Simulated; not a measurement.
The numbers below are computed, except where a source is named.
Species: Th4+. Configuration: [Rn]. Level of theory: non-relativistic Kohn-Sham, exchange-only LDA, spin-polarised, spherical densities, point nucleus; relativity is left out, which matters for an element this heavy (a radial shooting solver on a logarithmic mesh with Libxc functionals).

Normalised radial functions P(r) = r R(r), r in bohr:

```
   r/bohr * 5p, o 6s, + 6p (the largest magnitude, 1.33, reaches the edge; | marks zero, & curves that meet)
0.0006435                             &
0.0008651                             &o
 0.001163                             &o
 0.001564                             &o
 0.002086                             &o
 0.002804                             &o
  0.00377                             & o
 0.005029                             +*o
 0.006761                             |&o
  0.00909                             |+&
  0.01222                             |+o*
   0.0163                             |o+  *
  0.02191                             o  +  *
  0.02946                           o |  +    *
  0.03961                          o  |  +   *
  0.05283                         o   | +  *
  0.07103                            &|
   0.0955                     *   +   |  o
   0.1284                  *     +    |    o
   0.1713                         * + |  o
   0.2302                         o   |   +    *
   0.3096                      o      |     +         *
   0.4129                            o|+   *
   0.5551             *       +       |        o
   0.7463  *                 +        |       o
    1.003        *               o    | +
    1.338            o      *         |             +
    1.799           o               * |                 +
    2.419                   o         *           +
    3.252                          o  *    +
    4.338                            o*+
    5.832                             &
```

5p: eigenvalue -210.00 eV, 3 radial nodes at r = 0.0676, 0.188, 0.442 bohr, <r> = 0.821 bohr, 90 % of the charge inside 1.17 bohr. 6s: eigenvalue -66.319 eV, 5 radial nodes at r = 0.0213, 0.0790, 0.194, 0.422, 0.916 bohr, <r> = 1.70 bohr, 90 % of the charge inside 2.39 bohr. 6p: eigenvalue -52.588 eV, 4 radial nodes at r = 0.0674, 0.186, 0.426, 0.965 bohr, <r> = 1.87 bohr, 90 % of the charge inside 2.65 bohr.

The run behind this took 0.36 s of wall time on one thread (processor not recorded).
